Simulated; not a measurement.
The numbers below are computed, except where a source is named.
Question: Ionisation of Ra3+, [Hg] 6p5, to Ra4+, [Hg] 6p4, under several functionals. Scalar-relativistic Kohn-Sham, spin-polarised, spherical densities, point nucleus; open shells are filled with parallel spins first (spin-orbit coupling, left out, can overturn this in heavy ions); a radial shooting solver on a logarithmic mesh with Libxc functionals. Known Delta-SCF values: AM05 43.798 eV; BP86 43.915 eV. What does B86b exchange with PBE correlation give, and what is its highest occupied eigenvalue?

Answer: 43.765 eV by Delta-SCF; the 6p eigenvalue is -38.647 eV. NIST: 41 eV (theoretical).

Run times: 12 timed runs behind this needed 0.41 to 0.45 s of wall time each (median 0.43 s), on one thread (processor not recorded).
